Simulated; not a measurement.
The gradient vanishes at this geometry of B3H3O3 (charge +1), reached from a start meant as [boroxine]+, here in pieces B3H2O3 + H (point group C1).

```xyz
9

B     -0.6998     1.0787     0.2053
O     -0.9376     0.1470     1.1933
B     -0.2369    -0.9802     1.5778
O      0.8546    -1.0056     0.7307
B      1.2327    -0.1692    -0.2979
O      0.4278     0.9096    -0.5541
H     -1.4697     1.9826     0.0505
H     -1.2521    -1.6443    -2.0314
H      2.2323    -0.4068    -0.9128
```
Charge +1, spin multiplicity 4.

Question: Minimum or saddle, according to B3LYP (VWN5)/def2-TZVP, unrestricted?

Answer: First-order saddle, 58i cm⁻¹. Vibrational wavenumbers (cm⁻¹): 58i, 63, 135, 153, 254, 321, 450, 474, 642, 810, 840, 858, 880, 918, 980, 1035, 1163, 1217, 1276, 2490, 2542. The lowest imaginary mode moves mainly H8. Stepping along it and relaxing lowers the energy by 41.57 kJ/mol: it rearranges (formed B5–H8), and the point group is then Cs (minimum). At this level the state lies 493.1 kJ/mol above the end found at multiplicity 2. At this point <S²> = 3.76. At the first point: Which piece holds the charge and spin is not read from the run.
